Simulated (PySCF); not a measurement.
# Frontier orbitals and the lowest excitations

Cu(PH3)(SMe), CH6CuPS (singlet state).
Geometry (PBE0-D3(BJ)/def2-SVP, Å), atoms numbered from 1 in this order:
```
atom  x, y, z in Å
Cu1    0.320   -0.736    0.185
P2     0.329   -0.772    2.380
H3     0.980    0.265    3.100
H4     0.919   -1.872    3.055
H5    -0.901   -0.748    3.090
S6     0.337   -0.764   -1.966
C7    -0.355    0.878   -2.375
H8    -1.382    1.005   -2.001
H9    -0.387    0.965   -3.472
H10    0.265    1.702   -1.992
```

Level of theory: PySCF 2.14.0, density-fitted response routines, TDDFT CAM-B3LYP/def2-SVPD, vertical, gas phase, core orbitals frozen in the response.

Frontier orbitals with the atoms that hold most of them (Löwdin shares over 4%, at most four atoms; ? is withheld):

```json
{"orbital": "HOMO-3", "ε (eV)": "-9.78", "atoms": "Cu1 78%, S6 6%, C7 5%, P2 5%"}
{"orbital": "HOMO-2", "ε (eV)": "-9.37", "atoms": "Cu1 66%, S6 18%, C7 6%, P2 6%"}
{"orbital": "HOMO-1", "ε (eV)": "-7.50", "atoms": "?"}
{"orbital": "HOMO", "ε (eV)": "-6.58", "atoms": "S6 74%, C7 12%, Cu1 9%"}
{"orbital": "LUMO", "ε (eV)": "?", "atoms": "?"}
{"orbital": "LUMO+1", "ε (eV)": "0.14", "atoms": "P2 41%, Cu1 30%, H5 10%, H3 9%"}
{"orbital": "LUMO+2", "ε (eV)": "0.17", "atoms": "Cu1 43%, P2 18%, H3 11%, H5 11%"}
```

**Question.** Give the leading atoms of the LUMO.

**Answer.** P2 (bonded to Cu and 3 H) 36%; Cu1 (bonded to P and S) 35%; H4 (bonded to P) 12%; S6 (bonded to C and Cu) 6%.

**Question.** Which atoms hold the HOMO-1, and with what shares?

**Answer.** S6 (bonded to C and Cu) 62%; Cu1 (bonded to P and S) 19%; C7 (bonded to S and 3 H) 11%.

**Question.** What is the LUMO energy, and the HOMO–LUMO gap?

**Answer.** ε(LUMO) = -0.07 eV; the gap is 6.51 eV (0.2392 hartree).

**Question.** How does S1 compare with the orbital gap of 6.51 eV?

**Answer.** S1 is at 3.67 eV (f = 0.0002), 2.84 eV below the gap, made of HOMO→LUMO (92%). 

**Question.** One configuration dominates each of S1, S2, S4 and S5. Which, and how do the shares of the two leading atoms of either orbital change from the occupied to the empty one?

**Answer.** 
- S1 (3.67 eV, f 0.0002), HOMO→LUMO (92%): S6 74% → 6%, C7 12% → at most 7%, P2 at most 4% → 36%, Cu1 9% → 35%; the Löwdin share of copper is 9% in HOMO and 35% in LUMO
- S2 (4.23 eV, f 0.071), HOMO→LUMO+1 (88%): S6 74% → at most 9%, C7 12% → at most 9%, P2 at most 4% → 41%, Cu1 9% → 30%; the Löwdin share of copper is 9% in HOMO and 30% in LUMO+1
- S4 (4.60 eV, f 0.026), HOMO-1→LUMO (85%): S6 62% → 6%, Cu1 19% → 35%, P2 at most 4% → 36%; the Löwdin share of copper is 19% in HOMO-1 and 35% in LUMO
- S5 (4.81 eV, f 0.025), HOMO-1→LUMO+1 (90%): S6 62% → at most 9%, Cu1 19% → 30%, P2 at most 4% → 41%; the Löwdin share of copper is 19% in HOMO-1 and 30% in LUMO+1

Orbitals of the list HOMO-3 to LUMO+2 that lie within 0.01 eV of each other are written together with a slash and their weights summed (≥ marks a lower bound); for degenerate orbitals outside that list single weights are arbitrary.

The run took 1.7 min wall (with the writing of density and orbital grids) on one thread, Arm Neoverse V1 (aarch64), no GPU, shared host with 32 logical CPUs at a one-minute load of 32, and the process peaked at 0.78 GiB of memory.
